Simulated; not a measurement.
Input (CCSD(T)/aug-cc-pV(D+d)Z):
A basis named .json is the Basis Set Exchange file of that set.

Input:
```yaml
crystal:
  periodic: [false, false, false]
  atoms:
    - {symbol: Si, position_ang: [-0.00000000, -0.00000000, -1.12900654]}
    - {symbol: Si, position_ang: [0.00000000, 0.00000000, 0.95341659]}
    - {symbol: H, position_ang: [0.00000000, 0.00000000, 2.45825928]}
basis:
  gaussian:
    orbitals: aug-cc-pV_D+d_Z.json
total_charge: -1
magnetization: {spin_polarized: false}
correlation: {method: ccsd_t, electrons: outside_noble_gas}
output: {forces: true}
```

End of the output:

```
cycle   7  -6.39376262 eV  change   -1.8e-4 eV  update   3.0e-4
cycle   8  -6.39387361 eV  change   -1.1e-4 eV  update   1.4e-4
cycle   9  -6.39384404 eV  change    3.0e-5 eV  update   4.9e-5
cycle  10  -6.39382712 eV  change    1.7e-5 eV  update   1.8e-5
cycle  11  -6.39382949 eV  change   -2.4e-6 eV  update   7.5e-6
cycle  12  -6.39382621 eV  change    3.3e-6 eV  update   2.6e-6
cycle  13  -6.39382788 eV  change   -1.7e-6 eV  update   8.5e-7
coupled cluster: 0.16 GiB planned
perturbative correction -0.46267574 eV, -0.0170030197 hartree
the calculation of the forces begins
Total energy: -15745.03373565 eV, -578.6193174178 hartree
Atom 0 at    -0.000000    -0.000000    -1.129007 Å, force    -0.000000     0.000000    -1.092472 eV/Å
Atom 1 at     0.000000     0.000000     0.953417 Å, force     0.000000     0.000000     0.934251 eV/Å
Atom 2 at     0.000000     0.000000     2.458259 Å, force    -0.000000    -0.000000     0.158221 eV/Å
Dipole moment:     0.000000     0.000000     0.209729 e Å
```

It need not be the lowest isomer of its formula. Whether it binds its extra electron was not tested at this geometry.
